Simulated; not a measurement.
Which method gave which barrier?

Saddle point of CH₁₀FNSi, singlet (CH₆Si ([CH3][SiH3]) + NH₃ + HF → CH₇NSi ([CH3][SiH2][NH2]) + HF + H₂; bonds formed: Si1–N7, H2–H8, H6–F9; bonds broken: Si1–H2, H6–N7, H8–F9), PBE0-D4/def2-TZVP structure:

```json
{"atom": "Si1", "x (Å)": "-0.6658", "y (Å)": "-0.2836", "z (Å)": "-0.5700"}
{"atom": "H2", "x (Å)": "0.8601", "y (Å)": "-1.2400", "z (Å)": "-0.0205"}
{"atom": "H3", "x (Å)": "-1.0224", "y (Å)": "-1.6338", "z (Å)": "-1.0719"}
{"atom": "H4", "x (Å)": "-1.9889", "y (Å)": "0.4400", "z (Å)": "-0.7506"}
{"atom": "C5", "x (Å)": "0.5425", "y (Å)": "0.8372", "z (Å)": "-1.4409"}
{"atom": "H6", "x (Å)": "0.2037", "y (Å)": "0.0181", "z (Å)": "1.6897"}
{"atom": "N7", "x (Å)": "-0.7928", "y (Å)": "-0.0950", "z (Å)": "1.3135"}
{"atom": "H8", "x (Å)": "1.3472", "y (Å)": "-0.7960", "z (Å)": "0.7036"}
{"atom": "F9", "x (Å)": "1.6836", "y (Å)": "-0.1767", "z (Å)": "1.6537"}
{"atom": "H10", "x (Å)": "0.0354", "y (Å)": "1.5088", "z (Å)": "-2.1358"}
{"atom": "H11", "x (Å)": "1.2957", "y (Å)": "0.2490", "z (Å)": "-1.9681"}
{"atom": "H12", "x (Å)": "1.0744", "y (Å)": "1.4363", "z (Å)": "-0.6964"}
{"atom": "H13", "x (Å)": "-1.3990", "y (Å)": "0.6783", "z (Å)": "1.5680"}
{"atom": "H14", "x (Å)": "-1.1739", "y (Å)": "-0.9424", "z (Å)": "1.7255"}
```

Program: an electronic-structure code. Basis: def2-TZVPP, with def2-QZVPP for the basis limit. Cores are frozen in the correlated methods. Extrapolation: Hartree–Fock as exp(−7.88 √X), correlation as X^−2.97. Four methods, as single points on the PBE0-D4 structures, gave these electronic barriers from the start structure: 0.797, 1.285, 1.682, 2.310 eV.

The methods were, in alphabetical order, BHLYP-D4, HF, r2SCAN-D4, SPW92. Which gave which? (A judgement: the text doesn't fix the answer.)

The calculation gives: SPW92 0.797; r2SCAN-D4 1.285; BHLYP-D4 1.682; HF 2.310 eV. For comparison, CCSD(T) at an estimated basis limit (MP2 extrapolated from triple and quadruple zeta, plus CCSD(T) − MP2 in triple zeta) gives 1.582 eV.

The T1 diagnostic stays at or below 0.012.

Labels in which every atom is bracketed show which atoms are joined, not bond orders.

For scale, one of the runs: CCSD(T)/def2-TZVPP, 275 basis functions, launched by `dft run in.yaml --threads 8 --pin off --events-out ev --progress --plain --max-ram 19148MiB`. The run took 120 s on 8 CPU threads of an Arm Neoverse V2 (shared host), with 7.7 GiB of host memory at its peak.
